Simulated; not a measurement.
GaH2(CF3) (CH2F3Ga), relaxed as a singlet with RKS r2SCAN-D4/def2-SVP, starting from the GFN2-xTB geometry. Force threshold 0.02 eV/Å.

Start:

```xyz
7

Ga    0.611   -0.194    0.959
H     1.582    0.946    1.380
H     0.662   -1.711    1.308
C    -0.735    0.261   -0.493
F     0.345    0.923   -1.128
F    -1.836    0.793   -0.998
F    -0.628   -1.019   -1.028
```

Q: Estimate the energy that the relaxation releases and the steps that it takes.

A: 0.74 eV, in 16 steps; 33 s on 4 threads of Arm Neoverse V1 on a shared host. The force fell under the threshold at step 9, but the optimiser went on. No frequencies were taken in this run, so the end may be a saddle point.

Q: Does the start keep its bonding?

A: By distances, no bond broke or formed. The bond that changes most is C4–F5, from 1.42 to 1.35 Å (atoms count from 1).

Q: Predict the relaxed structure.

A: 
```xyz
7

Ga    0.6286   -0.2064    0.9618
H     1.4829    0.9736    1.5098
H     0.4793   -1.6043    1.6298
C    -0.4250    0.1329   -0.7210
F     0.1587    1.0081   -1.5691
F    -1.6261    0.6737   -0.3711
F    -0.6982   -0.9777   -1.4402
```
Bond lengths: 3 × C–F 1.35 to 1.36 Å; 1 × C–Ga 2.01 Å; 2 × Ga–H 1.56 Å.
